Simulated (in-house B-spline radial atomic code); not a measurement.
Orbital energies and mean radii along the 81-electron series, configuration [Xe] 4f14 5d10 5f1 6s2. The effective charge is n√(-2ε), a non-relativistic measure. Computed with a B-spline radial code for spherical atoms: non-relativistic Hartree-Fock, average of the configuration, point nuclei.

For ions that NIST doesn't list, the configuration is carried over from the isoelectronic series.

This level leaves out relativity, spin-orbit splitting included, which matters for heavy ions.

```
  ion    Z  energy of 6s (Eh)  mean radius of 6s (bohr)  energy of 5p (Eh)  mean radius of 5p (bohr)  energy of 5s (Eh)  mean radius of 5s (bohr)  energy of 4d (Eh)  mean radius of 4d (bohr)  effective charge of 6s
Md20+  101            -14.299                    1.1372            -26.493                   0.64634            -29.131                   0.62916            -57.496                   0.31217                  32.086
No21+  102             -15.34                    1.1097             -28.14                   0.63429            -30.843                   0.61816            -60.326                   0.30763                  33.234
Lr22+  103            -16.411                    1.0837             -29.83                    0.6227            -32.598                   0.60755            -63.223                   0.30321                  34.374
Rf23+  104            -17.511                     1.059            -31.562                   0.61155            -34.395                   0.59732            -66.186                   0.29891                  35.508
Db24+  105            -18.642                    1.0356            -33.337                   0.60081            -36.234                   0.58744            -69.215                   0.29473                  36.636
Sg25+  106            -19.802                    1.0133            -35.153                   0.59047            -38.116                    0.5779            -72.309                   0.29067                  37.759
Bh26+  107            -20.991                   0.99212            -37.012                   0.58049            -40.039                   0.56867            -75.468                   0.28671                  38.876
Hs27+  108             -22.21                   0.97188            -38.912                   0.57087            -42.005                   0.55974            -78.692                   0.28286                  39.989
Mt28+  109            -23.459                   0.95254            -40.854                   0.56157            -44.012                    0.5511            -81.981                   0.27911                  41.098
Ds29+  110            -24.736                   0.93404            -42.838                   0.55258            -46.061                   0.54274            -85.335                   0.27545                  42.202
Rg30+  111            -26.043                   0.91632            -44.863                    0.5439            -48.151                   0.53463            -88.754                   0.27189                  43.302
Cn31+  112            -27.378                   0.89932            -46.929                   0.53549            -50.283                   0.52677            -92.237                   0.26842                  44.399
Fl33+  114            -30.137                   0.86733            -51.186                   0.51947             -54.67                   0.51175            -99.397                   0.26174                  46.582
Mc34+  115            -31.559                   0.85225            -53.377                   0.51183            -56.926                   0.50457            -103.07                   0.25852                  47.668
Lv35+  116            -33.011                   0.83774            -55.608                   0.50442            -59.223                   0.49759            -106.81                   0.25538                  48.752
Ts36+  117            -34.491                   0.82375            -57.881                   0.49723            -61.561                   0.49081            -110.62                   0.25231                  49.833
Og37+  118                -36                   0.81026            -60.195                   0.49025             -63.94                   0.48422            -114.49                   0.24932                  50.912
```

(1) How does the screening of 6s change?

Answers

(1) Z less the effective charge goes from 68.91 at Z = 101 to 67.09 at Z = 118.

Cost: 17 timed runs behind this took 0.08 to 0.14 s of wall time each (median 0.13 s), on one thread (processor not recorded).
